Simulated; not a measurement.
The mean radii <r> (bohr) of the occupied orbitals of an atom or ion are listed with their occupations. Method: scalar-relativistic Kohn-Sham, BLYP, spin-polarised, spherical densities, finite nucleus; Fermi nuclear charge, rms radius of each element as measured or else 0.836 A^(1/3) + 0.57 fm; computed with a radial shooting solver on a logarithmic mesh with Libxc functionals.

| orbital | occ. | <r> |
|---|---|---|
| 1s up | 1 | 0.01033 |
| 1s down | 1 | 0.01033 |
| 2s up | 1 | 0.04335 |
| 2s down | 1 | 0.04335 |
| 2p up | 3 | 0.04306 |
| 2p down | 3 | 0.04306 |
| 3s up | 1 | 0.1128 |
| 3s down | 1 | 0.1128 |
| 3p up | 3 | 0.1216 |
| 3p down | 3 | 0.1216 |
| 3d up | 5 | 0.1120 |
| 3d down | 5 | 0.1120 |
| 4s up | 1 | 0.2409 |
| 4s down | 1 | 0.2409 |
| 4p up | 3 | 0.2682 |
| 4p down | 3 | 0.2682 |
| 4d up | 5 | 0.2769 |
| 4d down | 5 | 0.2769 |
| 4f up | 7 | 0.2638 |
| 4f down | 7 | 0.2637 |
| 5s up | 1 | 0.4777 |
| 5s down | 1 | 0.4776 |
| 5p up | 3 | 0.5489 |
| 5p down | 3 | 0.5489 |
| 5d up | 5 | 0.6201 |
| 5d down | 4 | 0.6205 |
| 6s up | 1 | 0.9681 |
| 6s down | 1 | 0.9691 |
| 5f up | 7 | 0.7451 |
| 5f down | 7 | 0.7467 |
| 6p up | 3 | 1.163 |
| 6p down | 3 | 1.164 |

Name the element and its charge. Open shells, if any, are filled with parallel spins first.

Answer. Z = 109, meitnerium, charge +10: Mt10+ in [Xe] 4f14 5d9 5f14 6s2 6p6. The 1s radius gives Z: for a bare nucleus <r> = (2 gamma + 1)/(2Z) with gamma = sqrt(1 - (Z/c)^2), 0.01015 bohr for Z = 109, and screening makes it slightly larger (0.01033 here). The occupations add up to 99, and the charge is Z minus that.

Time and hardware: the run behind this took 0.69 s of wall time on one thread (processor not recorded).
